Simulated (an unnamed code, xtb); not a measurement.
# Two structures of C2H2FGaS

We compare I, `C#[C][Ga]([F])[SH]`, a singlet, with II, a singlet given by its coordinates. Both are isolated molecules in the gas phase, relaxed with B3LYP/6-31G*; the shapes shown needn't be the lowest conformers.

I (Å):

```xyz
7

C     2.4201   -1.0072   -0.0926
C     1.9206   -0.1810    0.6449
F     0.9840    2.7531    1.2732
Ga    1.1382    1.0884    1.8139
S     0.3790    0.6801    3.8417
H     2.8601   -1.7294   -0.7455
H     0.0045    1.9652    4.0318
```

II (Å):

```xyz
7

C     0.1249    0.6582   -1.3067
C     1.0937    1.4679   -1.7739
F     0.3366   -0.1485   -0.2515
Ga   -0.6764    3.5134   -1.5489
S     0.8588    2.6080   -3.1116
H    -0.8514    0.5124   -1.7600
H     2.0572    1.4577   -1.2683
```

Close contacts (Å): C1–C2 1.35, C1–F3 1.34, C2–S5 1.77, Ga4–S5 2.37, C1–H6 1.09, C2–H7 1.09.

Quicker runs give these differences E(II) − E(I): GFN2-xTB +3.1 kcal/mol; HF/STO-3G +27.3 kcal/mol (at GFN2-xTB geometries); r2SCAN-D4/def2-SVP +8.5 kcal/mol (at GFN2-xTB geometries).

Question: Estimate E(II) − E(I) at the level CCSD(T)/def2-SVP + ΔMP2/def2-TZVPP.

Answer: Calculated at CCSD(T)/def2-SVP + ΔMP2/def2-TZVPP: E(II) − E(I) = +18.9 kcal/mol, so structure I lies lower.

The same difference at several levels:

```tsv
level	geometry	E(II) − E(I) (kcal/mol)	departure from the last row (kcal/mol)	job, with rough time for the two
GFN2-xTB	GFN2-xTB	+3.1	−15.8	optimisation
HF/STO-3G	GFN2-xTB	+27.3	+8.4	single point, 4 s
r2SCAN-D4/def2-SVP	GFN2-xTB	+8.5	−10.5	single point, 8.1 s
B3LYP/6-31G*	B3LYP/6-31G*	+1.7	−17.3	optimisation, 1.7 min
HF/def2-SVP	B3LYP/6-31G*	+23.8	+4.9	part of the CCSD(T) run
MP2/def2-SVP	B3LYP/6-31G*	+25.7	+6.8	part of the CCSD(T) run
CCSD(T)/def2-SVP	B3LYP/6-31G*	+19.8	+0.9	single point
CCSD(T)/def2-SVP + ΔMP2/def2-TZVPP	B3LYP/6-31G*	+18.9		single point, 78 s
```

The levels shown agree on the order. The largest departure from CCSD(T)/def2-SVP + ΔMP2/def2-TZVPP is that of B3LYP/6-31G*, 17.3 kcal/mol. The last row adds to CCSD(T) the change of the MP2 difference between the two basis sets, here −0.9 kcal/mol.

With harmonic frequencies from B3LYP/6-31G* (ideal gas, rigid rotor, one conformer each, 298.15 K, 1 atm): the zero-point term adds +3.9 kcal/mol; ΔH is +22.1 and ΔG +23.4 kcal/mol.

The correlated steps freeze 17 core orbitals; the filled d shell of Ga is correlated, in a basis made for valence electrons. Mirror images aren't counted in ΔG. Run with the unnamed code, xtb 6.7.1; the last row on 1 thread of Intel(R) Xeon(R) Platinum 8259CL CPU @ 2.50GHz (Skylake/Cascade Lake) on a shared host.
